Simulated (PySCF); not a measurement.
A survey of $^{15}$N NMR shifts

All values are calculated (PySCF 2.14): shielding tensors at PBE0/pcSseg-1 (GIAO), GFN2-xTB structure. Isolated molecule, no relativistic terms, one computed conformer, averaged over atoms made equivalent by symmetry, fast rotation or ring inversion.

Shieldings were converted by a linear fit to measured shifts: $^{15}$N (scatter 6.3 ppm rms vs CH3NO2, solution or neat liquid). A few per cent of atoms miss by over 2 rms, more outside the fitted compound classes.

(1) Give the $^{15}$N shifts of `N#C/C=C\C[SiH2]/C=C/[SiH3]`.

(2) Order these by $^{15}$N shift, lowest first.
A. C/C(C#N)=C(\F)CC(F)(F)F
B. C#CCN[Si@H](C)C(F)(F)F
C. C=C([SiH3])/C=N\CC(F)(F)F
D. [SiH3]/C=C/[SiH2]n1cccc1
E. [SiH3]N[SiH2]c1ccccc1
F. C=N[SiH2][C@@H]1C[C@H]1C(F)(F)F

Answers

(1) 
```tsv
compound	environment	δ (ppm)
N#C/C=C\C[SiH2]/C=C/[SiH3]	nitrile nitrogen	-96.4
```

(2) E (-395.5 ppm, nitrogen bonded to 2 Si, H), B (-357.8 ppm, nitrogen bonded to C, Si, H), D (-238.3 ppm, pyrrole-type ring nitrogen), A (-93.2 ppm, nitrile nitrogen), C (-62.2 ppm, imine nitrogen), F (-6.4 ppm, imine nitrogen).

Time and hardware: 7 timed runs behind this (PBE0/pcSseg-1 NMR shielding; inputs of 16 to 20 atoms) needed 34 s to 2 min of wall time each (median 79 s), on one thread of various Arm Neoverse and Intel Xeon processors. The hosts were shared, so the times are rough.
